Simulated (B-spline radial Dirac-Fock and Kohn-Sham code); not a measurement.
**Ionisation of each subshell: Es⁷⁰⁺**

System: the Es⁷⁰⁺ ion, configuration 1s2 2s2 2p6 3s2 3p6 3d10 4s1; nuclear rms radius 5.8505 fm (A = 252).

The computed values come from a radial finite-basis atomic code: multi-electron Dirac-Fock with separately optimised hole states, Breit and Lamb-shift corrections added in first order. Correlation energy is missing from these numbers. Energies are counted from the vacuum level. Subshells whose hole state is unreliable or did not converge are left out.

All terms are in eV, carry their sign (relaxation lowers the binding energy) and add up to the binding energy; ⟨r⟩ is the mean radius of the orbital in the initial state.

```
  subshell  −ε (Koopmans)  relaxation    Gaunt  retardation  self-energy  vacuum polarisation  binding energy  ⟨r⟩ (bohr)
    K (1s)       144283.6      -64.74  -684.64        65.89      -464.39               129.79        143265.5       0.012
   L1 (2s)        31702.0      -23.93   -88.79         7.17       -80.69                22.02         31537.8       0.050
L2 (2p1/2)        30808.0      -27.46  -147.29        12.93       -10.61                 3.46         30639.0       0.040
L3 (2p3/2)        25220.8      -20.94   -89.96        22.24        -7.87                -0.56         25123.7       0.051
M2 (3p1/2)        11094.6       -4.57   -33.21         2.57        -3.34                 0.98         11057.0       0.120
M3 (3p3/2)         9708.8       -3.15   -20.25         5.19        -2.47                -0.16          9687.9       0.139
M4 (3d3/2)         9128.3       -4.73   -15.77         1.73         0.86                -0.19          9110.2       0.119
M5 (3d5/2)         8857.0       -4.10   -11.64         1.89         0.21                -0.17          8843.1       0.124
   N1 (4s)         5702.9       -0.31    -7.59         0.88        -6.96                 1.92          5690.9       0.254
```

For the deepest level, K (1s), the Breit terms make up -0.432 % of the binding energy, QED -0.234 % and orbital relaxation -0.045 %.

Spin-orbit splittings: 2p 5515.3 eV, 3p 1369.1 eV, 3d 267.1 eV.

Going to the tabulated ground configuration of the next ion removes an electron from N1 (4s), computed at 5690.9 eV. NIST lists 5690 ± 60 eV as the ionisation energy of this species (theoretical), -0.86 eV from the computed value, within the stated uncertainty.
